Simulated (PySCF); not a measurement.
PySCF 2.14 calculation with shielding tensors at PBE0/pcSseg-1 (GIAO) and structure optimised with GFN2-xTB; non-relativistic, one conformer, no solvent, rapidly exchanging positions averaged.

References, each an isolated molecule treated in the same way: $^{1}$H (σref 31.72) and $^{13}$C (σref 186.93) against TMS. Shifts are as computed. Against solution values, carbons near 30 ppm lie about +3 ppm off and those near 130 ppm about +5 ppm; carbons on Cl a further +6 ppm. Of 1211 compounds with measured shifts, 218 miss one by over three times the rms of a fit or turn the order of signals round; such compounds aren't used in these exercises. Carbons bonded to Cl come out too deshielded.

Q: Order these molecules by the shift of their most shielded carbon, lowest δ first.
A. C#Cc1pcnn1CC=C
B. C=CO/C=C\C(=O)OC
C. FC(F)(F)c1ccpcc1
D. F[C@@H]1C[C@@H]2CCC[C@@H]2[C@@H]1Cl

A: D (31.5 ppm, sp3 CH2 in a ring), B (52.9 ppm, methyl carbon bonded to O), A (60.0 ppm, allylic sp3 CH2 bonded to N), C (134.4 ppm, CF3 carbon).

Q: Order these molecules by the shift of their most shielded carbon-bound hydrogen, lowest δ first.
A. C=CO/C=C\C(=O)OC
B. FC(F)(F)c1ccpcc1
C. F[C@@H]1C[C@@H]2CCC[C@@H]2[C@@H]1Cl

A: C (1.36 ppm, hydrogen on an sp3 CH2 in a ring), A (3.84 ppm, hydrogen on a methyl carbon bonded to O), B (8.55 ppm, hydrogen on an aromatic CH).

Q: How many $^{13}$C and $^{1}$H signals does each give (equivalence by symmetry and fast rotation, but not about amide C–N or C=N bonds)? `C#Cc1pcnn1CC=C`, `F[C@@H]1C[C@@H]2CCC[C@@H]2[C@@H]1Cl`, `C=CO/C=C\C(=O)OC`, `FC(F)(F)c1ccpcc1`

A: C#Cc1pcnn1CC=C: 7 C, 6 H; F[C@@H]1C[C@@H]2CCC[C@@H]2[C@@H]1Cl: 8 C, 12 H; C=CO/C=C\C(=O)OC: 6 C, 6 H; FC(F)(F)c1ccpcc1: 4 C, 2 H.

Cost: 4 timed runs behind this (PBE0/pcSseg-1 NMR shielding; inputs of 14 to 22 atoms) took 24 to 45 s of wall time each, on one thread of Arm Neoverse V1 (where recorded). Some hosts were shared with other jobs.
